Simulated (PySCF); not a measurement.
# Electronic absorption of C3H10Al2Cl2

C3H10Al2Cl2.
SMILES: `C[CH](C)[AlH-]1[Cl+][AlH2-][Cl+]1`

Computed with TDDFT CAM-B3LYP/def2-SVPD, vertical, gas phase, core orbitals frozen in the response in PySCF 2.14.0, density-fitted response routines. Geometry: PBE0-D3(BJ)/def2-SVP, one conformer, isolated molecule. Torsions of this conformer, `[CH3:1][CH:2]([CH3:3])[AlH-:4]1[Cl+:5][AlH2-:6][Cl+:7]1`: C1–C2–Al4–Cl5 -175°.

| state | E (eV) | E (hartree) | f | main configurations (H = HOMO, L = LUMO) |
| --- | --- | --- | --- | --- |
| S1 | 6.04 | 0.2219 | 0.0027 | H→L (82%), H→L+4 (11%) |
| S2 | 6.74 | 0.2476 | 0.0011 | H-1→L (78%) |
| S3 | 6.78 | 0.2490 | 0.0047 | H→L+1 (57%), H→L+3 (26%) |
| S4 | 7.09 | 0.2605 | 0.0040 | H→L+2 (59%), H→L+1 (13%) |
| S5 | 7.42 | 0.2726 | 0.016 | H-1→L+1 (35%), H→L+3 (23%), H-1→L+3 (13%) |
| S6 | 7.62 | 0.2801 | 0.0016 | H-2→L (70%), H→L+4 (9%) |
| S7 | 7.72 | 0.2838 | 0.189 | H→L+5 (25%), H-1→L+1 (19%), H→L+3 (12%) |
| S8 | 7.88 | 0.2895 | 0.050 | H→L+4 (50%), H→L+5 (9%) |
| S9 | 7.91 | 0.2908 | 0.100 | H→L+5 (40%), H→L+4 (17%) |
| S10 | 8.05 | 0.2959 | 0.0075 | H-1→L+2 (62%) |

Triplets, Tamm–Dancoff:

| state | E (eV) | λ (nm) | main configurations (H = HOMO, L = LUMO) |
| --- | --- | --- | --- |
| T1 | 5.78 | 214.5 | H→L (75%), H→L+4 (13%) |
| T2 | 6.29 | 197.2 | H-1→L (74%), H-1→L+4 (10%) |
| T3 | 6.49 | 191.1 | H→L+3 (37%), H→L+1 (37%) |
| T4 | 6.76 | 183.3 | H→L+2 (44%), H→L+5 (24%), H→L+9 (10%) |

The lowest singlet comes at 205 nm (583 kJ/mol) in the ultraviolet; it is very weak; its leading configuration is HOMO→LUMO (82%). The strongest level in the table is S7 at 7.72 eV (161 nm, f = 0.189). Löwdin shares by element: HOMO carbon 52%, aluminium 17% or more (atoms not listed hold the other 30%); LUMO aluminium 41%, chlorine 33% (atoms not listed hold the other 27%). The oscillator strengths of these states sum to 0.377; summed over the whole spectrum of an exact calculation they would give the number of electrons, 88 (Thomas–Reiche–Kuhn). Of the 10 states listed, 4 reach f = 0.01 and none stays under 0.0005. Orbital energies (eV): HOMO-3 -10.96, HOMO-2 -10.63, HOMO-1 -9.93, HOMO -8.78, LUMO 0.09, LUMO+1 0.72, LUMO+2 0.87. The vertical ionisation energy (ΔSCF) is 9.43 eV, 1.37 eV above S10. The window holds the lowest 10 singlets.

The TDDFT CAM-B3LYP/def2-SVPD run behind this (17 atoms in its input) took 3.2 min (wall time) on one thread (processor not recorded).
